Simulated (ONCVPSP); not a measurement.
Po: what ONCVPSP 4.0.1 does with a changed input

Command:

```bash
oncvpspr.x < Po.dat > Po.out
```

Input:

```
# ATOM AND REFERENCE CONFIGURATION
# atsym  z   nc   nv     iexc    psfile
  Po 84.00   12    3        4      upf
#
#   n    l    f
    1    0    2.00
    2    0    2.00
    2    1    6.00
    3    0    2.00
    3    1    6.00
    3    2   10.00
    4    0    2.00
    4    1    6.00
    4    2   10.00
    4    3   14.00
    5    0    2.00
    5    1    6.00
    5    2   10.00
    6    0    2.00
    6    1    2.00
#
# PSEUDOPOTENTIAL AND OPTIMIZATION
# lmax
    2
#
#   l,   rc,      ep,       ncon, nbas, qcut
    0    1.45    0.00    3    8    4.10
    1    2.25    0.00    3    8    4.40
    2    1.65    0.00    3    8    8.60
#
# LOCAL POTENTIAL
# lloc, lpopt,  rc(5),   dvloc0
    5    5    1.45    0.00
#
# VANDERBILT-KLEINMAN-BYLANDER PROJECTORs
# l, nproj, debl
    0    0    1.50
    1    1    1.10
    2    3    1.50
#
# MODEL CORE CHARGE
# icmod, fcfact, rcfact
    4    0.50    0.00
#
# LOG DERIVATIVE ANALYSIS
# epsh1, epsh2, depsh
   -3.00    5.00    0.02
#
# OUTPUT GRID
# rlmax, drl
    6.00    0.01
#
# TEST CONFIGURATIONS
# ncnf
    4
# nvcnf
#   n    l    f
    3
    5    2   10.00
    6    0    2.00
    6    1    4.00
#
    3
    5    2   10.00
    6    0    2.00
    6    1    3.00
#
    3
    5    2   10.00
    6    0    2.00
    6    1    1.00
#
    3
    5    2   10.00
    6    0    2.00
    6    1    3.50
#
```

This is an input that runs to its end, with one change: lloc set to 5.

Task: How does the run end?

Result: The program refuses the input: "test_data: must have 0 <= lloc <= lmax or lloc == 4".

```
ONCVPSP  (Optimized Norm-Conservinng Vanderbilt PSeudopotential)
relativistic version 4.0.1

test_data: must have 0 <= lloc <= lmax or lloc == 4
test_data: must have nproj in [1,5] (0 OK lloc=4 or   0)
ERROR: test_data found   2 ERROR; stopping
```
